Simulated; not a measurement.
Molecule: C₂H₆Zn, net charge 0, singlet state. 
Geometry from a B3LYP-D3(BJ)/def2-TZVP optimisation:
SMILES: [CH3][Zn][CH3]
```xyz
9

Zn     0.0000     0.0000     0.0000
C      1.5066     0.2348    -1.2260
H      2.2084    -0.5982    -1.1459
H      2.0502     1.1558    -1.0045
H      1.1628     0.2873    -2.2613
C     -1.5066    -0.2348     1.2260
H     -2.0630    -1.1447     0.9908
H     -2.1974     0.6087     1.1615
H     -1.1610    -0.3089     2.2594
```
Charge 0, spin multiplicity 1.

Parts of the frozen-core correlation energy in 6-31G* (hartree). Frozen orbitals: 11; correlated occupied orbitals by spin: 13 and 13; virtual: 54 and 54. No spin-orbit coupling. Non-relativistic.

```json
[
 {"term": "reference (HF)", "value": "-1856.69888"},
 {"term": "MP2 opposite-spin", "value": "?"},
 {"term": "MP2 same-spin", "value": "?"},
 {"term": "CCSD correlation", "value": "?"},
 {"term": "(T)", "value": "-0.01578"},
 {"term": "T1 diagnostic", "value": "0.015"},
 {"term": "largest doubles amplitude", "value": "0.032"}
]
```

Problem. Fill in the missing entries.

Solution. 
- MP2 opposite-spin, value: -0.38464
- MP2 same-spin, value: -0.15598
- CCSD correlation, value: -0.54755
